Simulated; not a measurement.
Computed with an electronic-structure code on PBE0-D4/def2-TZVP structures; ΔE is electronic, products minus reactants. CBS: MP2 limit from def2 TZ/QZ plus the TZ coupled-cluster correction, frozen cores. This one scheme is used for every species. Functionals use def2-TZVPP. B3LYP here is the variant with VWN-RPA as its local correlation; programs differ in this. HSE06 is defined as in plane-wave codes. def2 core potentials past Kr. For In outer-core shells are correlated without core-valence functions, which leaves a few kJ/mol of doubt a bond. Each species was taken in one conformer, which may not be the lowest.

`C[CH2][In]([OH])[OH]` + H₂S → `CCS` + `[OH][InH][OH]`  (substitution at a C–In bond)

`C[CH2][In]([OH])[OH]`:

Cartesian coordinates in Å:
```
C -0.762 -1.719 -0.569
C -0.907 -0.216 -0.783
In 0.475 0.948 0.361
O 0.131 1.576 2.222
O 2.274 1.507 -0.293
H -1.491 -2.267 -1.174
H -0.931 -2.003 0.473
H 0.229 -2.080 -0.853
H -1.907 0.125 -0.507
H -0.747 0.048 -1.830
H 0.859 2.071 2.602
H 2.778 2.010 0.350
```

H₂S:

```xyz
3

S     0.017    0.318    0.531
H    -0.076   -0.986    0.232
H     0.059    0.668   -0.763
```

`CCS`:

```xyz
9

C    -0.208    0.887   -0.311
C     0.488   -0.450   -0.174
S    -0.550   -1.757    0.534
H    -1.114    0.795   -0.913
H     0.452    1.617   -0.788
H    -0.495    1.283    0.666
H     0.774   -0.841   -1.153
H     1.404   -0.365    0.414
H    -0.752   -1.171    1.725
```

`[OH][InH][OH]`:

```xyz
6

O    -0.275   -1.382   -0.609
In    0.526    0.256    0.176
O    -0.961    1.513    0.496
H     0.355   -2.077   -0.811
H     2.155    0.561    0.521
H    -1.800    1.128    0.227
```

```
             level  ΔE (kcal/mol)  difference from CCSD(T)/CBS
       LDA (SPW92)            3.5                         -3.1
         revPBE-D4            4.2                         -2.4
           PBE0-D4            4.5                         -2.1
          B3LYP-D4            5.2                         -1.4
        r2SCAN0-D4            4.3                         -2.3
            r2SCAN            4.6                         -2.0
             HSE06            4.4                         -2.2
             BHLYP            4.2                         -2.4
           LC-ωPBE            4.0                         -2.6
RPA@PBE/def2-TZVPP            6.4                         -0.2
     CCSD/def2-SVP            5.1                         -1.5
    MP2/def2-TZVPP            7.2                          0.6
CCSD(T)/def2-TZVPP            6.4                         -0.2
     HF/def2-QZVPP            2.8                         -3.8
    MP2/def2-QZVPP            7.3                          0.7
    CCSD/CBS(def2)            6.4                         -0.2
       CCSD(T)/CBS            6.6                            0
```

Largest T1 diagnostic among the species: 0.017.

Leaving LDA and LC-ωPBE aside and taking each functional with its dispersion term where it has one, the values, not all of them listed here, spread over 3.1 kcal/mol, from B97M-V to B2PLYP. LDA lies −1.5 kcal/mol from PBE without D4. At CCSD(T), def2-SVP lies −1.5 kcal/mol from the extrapolated value and def2-TZVPP −0.3 kcal/mol. In def2-TZVPP, CCSD(T) changes the Hartree–Fock value by +3.6 kcal/mol (the triples alone add +0.2 kcal/mol) and MP2 changes it by +4.4 kcal/mol.

CCSD(T)/CBS has its own doubt, a few kJ/mol and more with outer-core shells, so smaller differences from it don't rank the levels.

Wall-clock times of runs on species here (3 to 12 atoms): revPBE-D4/def2-TZVPP single point (4 runs), 0.15 to 3.3 s each on 2 to 4 threads; PBE-D4/def2-TZVPP single point (4 runs), 0.2 to 3.2 s each on 2 to 4 threads; B3LYP-D4/def2-TZVPP single point (4 runs), 0.25 to 6.5 s each on 2 to 4 threads; B97M-V/def2-TZVPP single point (4 runs), 0.55 to 12 s each on 2 to 4 threads; MP2/def2-QZVPP single point (2 runs), 9.5 to 41 s each on 4 threads; PBE0-D4/def2-TZVP vibrational analysis (4 runs), 2.9 s to 3.6 min each on 2 to 4 threads. They ran on Arm Neoverse V1 or Intel Xeon Platinum 8259CL (where recorded). Some hosts were shared, and the program was a development build.
